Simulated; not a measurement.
Reactions of CH₃F₂InO, SMILES `C[O][In]([F])[F]`.

Computed with an electronic-structure code on PBE0-D4/def2-TZVP structures; ΔE is electronic, products minus reactants. CBS: MP2 limit from def2 TZ/QZ plus the TZ coupled-cluster correction, frozen cores. This one scheme is used for every species. DFT in def2-TZVPP. def2 core potentials past Kr. For In, K, Sn, W outer-core shells are correlated without core-valence functions, which leaves a few kJ/mol of doubt a bond. Scalar relativity is left out up to krypton. One conformer a species, not always the lowest.

```
                                                                                     reaction  PBE-D4 (kJ/mol)
                           `C[O][In]([F])[F]` + `C[SiH2]F` → `CC[SiH2]F` + `[OH][In]([F])[F]`              -49
                                     `C[O][In]([F])[F]` + SiH₄ → `[F][In]([F])[SiH3]` + CH₃OH              -60
                        `C[O][In]([F])[F]` + `C[S][AlH2]` → `C[S][In]([F])[F]` + `C[O][AlH2]`              -94
`C[O][In]([F])[F]` + `[OH][W]([F])(=[S])=[S]` → `[OH][In]([F])[F]` + `C[O][W]([F])(=[S])=[S]`              -24
                            `C[O][In]([F])[F]` + `[NH2][K]` → `[NH2][In]([F])[F]` + `C[O][K]`              -92
            `C[O][In]([F])[F]` + `O[CH2][SnH2][OH]` → `O[CH2][In]([F])[F]` + `C[O][SnH2][OH]`              -39
                                 `C[O][In]([F])[F]` + `N=C=O` → `O=C=[N][In]([F])[F]` + CH₃OH              -23
                                        `C[O][In]([F])[F]` + CH₄ → `C[O][In]([CH3])[F]` + H–F               43
                        `C[O][In]([F])[F]` + `O=C=NB(F)F` → `O=C=[N][In]([F])[F]` + `COB(F)F`              -57
                                   `C[O][In]([F])[F]` + ethanol → `CC[O][In]([F])[F]` + CH₃OH               -7
```

(1) Give the CCSD(T)/CBS values in the same order. (Estimate.)

Largest T1 diagnostic: 0.022, for `[OH][W]([F])(=[S])=[S]`.

Results:

(1) The calculation gave: -52, -47, -98, -25, -90, -25, -36, 38, -74, -9 kJ/mol.

Wall times of runs on species here (2 to 11 atoms): PBE-D4/def2-TZVPP single point (27 runs), 0.2 to 3.3 s each on 2 to 8 threads; PBE0-D4/def2-TZVPP single point (27 runs), 0.15 to 4 s each on 2 to 8 threads; PBE0-D4/def2-TZVP relaxation (27 runs), 0.76 s to 1.8 min each on 2 to 8 threads, plus one NVIDIA H100 GPU for 3 of the runs; PBE0-D4/def2-TZVP vibrational analysis (25 runs), 1.2 s to 3.6 min each on 2 to 8 threads, plus one NVIDIA H100 GPU for 2 of the runs. They ran on various AMD EPYC and Arm Neoverse processors (where recorded). Some hosts and some GPUs were shared, and the program was a development build.
